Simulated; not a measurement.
Reactions of `[CH3][GeH]([F])[SiH3]`.

Gas-phase electronic energies from the program, PBE0-D4/def2-TZVP geometries. CBS: MP2 limit from def2 TZ/QZ plus the TZ coupled-cluster correction, frozen cores. For Ga, Ge outer-core shells are correlated without core-valence functions, which leaves a few kJ/mol of doubt a bond. Scalar relativity is left out up to krypton. One conformer a species, not always the lowest.

```json
{"reaction": "`[CH3][GeH]([F])[SiH3]` + `CB[SiH3]` → `CB([SiH3])[SiH3]` + `[CH3][GeH2][F]`", "CCSD/CBS(def2) (kJ/mol)": "25"}
{"reaction": "`[CH3][GeH]([F])[SiH3]` + `CC[O][GaH2]` → `CC[O][GeH]([CH3])[F]` + `[SiH3][GaH2]`", "CCSD/CBS(def2) (kJ/mol)": "6"}
{"reaction": "`[CH3][GeH]([F])[SiH3]` + `[CH3][Al]([Cl])[O][SiH3]` → `[CH3][GeH]([F])[Cl]` + `[CH3][Al]([SiH3])[O][SiH3]`", "CCSD/CBS(def2) (kJ/mol)": "95"}
{"reaction": "`[CH3][GeH]([F])[SiH3]` + `OC1(F)C=C1` → `COC1(F)C=C1` + `[F][GeH2][SiH3]`", "CCSD/CBS(def2) (kJ/mol)": "85"}
```

Q: Give the CCSD(T)/CBS values in the same order. (Best estimate.)

A: The calculation gave: 24, 7, 93, 86 kJ/mol.

Largest T1 diagnostic: 0.014, for `CC[O][GaH2]`.

Wall-clock times of runs on species here: PBE0-D4/def2-TZVP vibrational analysis (11 runs), 41 s to 3.7 min each. They ran on 2 to 4 threads of various AMD EPYC and Arm Neoverse processors (where recorded), plus one NVIDIA H100 GPU for one of the runs. Some shared hosts and GPUs; development build.
